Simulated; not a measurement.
Th I, configuration [Rn] 6d2 7s2. Method: scalar-relativistic Kohn-Sham, PBE, spin-polarised, spherical densities, finite nucleus; open shells are filled with parallel spins first (spin-orbit coupling, left out, can overturn this in heavy ions); Fermi nuclear charge, rms radius 5.7848 fm; computed with a radial shooting solver on a logarithmic mesh with Libxc functionals.

Local quantities along the radius. ELF = 1/(1 + alpha^2) is the electron localisation function; alpha = (tau - tau_W)/tau_unif compares the Pauli kinetic energy density with that of the uniform gas (summed over spins); r v_xc is r times the local exchange-correlation potential of spin up (hartree bohr); 4 pi r^2 rho is in e/bohr; -r V(r) is the screened charge that the Kohn-Sham potential of spin up presents (atomic units). tau is taken from the large components.

r (bohr),ELF,alpha,r v_xc,4 pi r^2 rho,-r V(r)
0.0005596,1.000,0.01785,-0.1335,8.814,89.72
0.0007707,1.000,0.01947,-0.1478,13.81,89.58
0.001061,1.000,0.02189,-0.1677,21.27,89.39
0.001462,0.999,0.02561,-0.1955,32.08,89.13
0.002013,0.999,0.03154,-0.2320,47.03,88.77
0.002772,0.998,0.04152,-0.2773,66.33,88.29
0.003817,0.996,0.05962,-0.3301,88.76,87.64
0.005257,0.991,0.09571,-0.3869,110.7,86.77
0.007239,0.970,0.1762,-0.4416,125.9,85.61
0.00997,0.877,0.3743,-0.4860,128.4,84.10
0.01373,0.588,0.8370,-0.5155,119.3,82.14
0.01891,0.343,1.385,-0.5412,114.0,79.62
0.02604,0.447,1.112,-0.6397,132.4,76.48
0.03586,0.703,0.6507,-0.8007,166.5,72.61
0.04938,0.702,0.6513,-0.8941,171.9,67.86
0.068,0.404,1.216,-0.8956,143.4,62.19
0.0944,0.466,1.070,-1.031,149.9,55.54
0.13,0.708,0.6426,-1.234,166.3,48.35
0.179,0.416,1.185,-1.165,117.1,40.58
0.2465,0.441,1.126,-1.282,107.2,32.70
0.3395,0.717,0.6278,-1.512,113.7,25.16
0.4676,0.416,1.185,-1.304,60.14,18.62
0.6439,0.470,1.062,-1.278,37.69,13.41
0.8867,0.622,0.7792,-1.306,26.61,9.261
1.221,0.350,1.363,-1.100,12.71,6.070
1.682,0.585,0.8416,-1.124,7.749,3.951
2.316,0.475,1.052,-1.045,3.897,2.473
3.189,0.307,1.503,-0.9302,1.736,1.545
4.392,0.495,1.010,-0.8428,0.8171,1.030
6.048,0.402,1.219,-0.5942,0.2259,0.6264
8.329,0.072,3.582,-0.4145,0.02697,0.4170
11.47,0.001,26.28,-0.1726,0.001051,0.1727

On this mesh the ELF has minima near r = 0.019, 0.080, 0.21, 0.55, 1.2, 3.2 bohr, which separate the shells, and maxima near 0.042 (0.74), 0.13 (0.71), 0.34 (0.72), 0.76 (0.64), 2.0 (0.61), 5.2 (0.51).

Self-consistent cycle (total energy in hartree, residual of the potential): 1: -26432.66116, 9e+00; 2: -26434.00857, 5e+00; 3: -26433.66982, 8e-01; 4: -26433.46812, 7e-02; 5: -26433.47638, 1e-02; 6: -26433.48114, 1e-03; 7: -26433.48120, 5e-04; 8: -26433.48120, 9e-05; 9: -26433.48120, 1e-05; 10: -26433.48120, 6e-06; 11: -26433.48120, 2e-07; 12: -26433.48120, 4e-08; 13: -26433.48120, 2e-08; 14: -26433.48120, 7e-09.

Cost: the run behind this needed 0.42 s (wall time) on one thread of Arm Neoverse N1. The host was shared, so the time is rough.
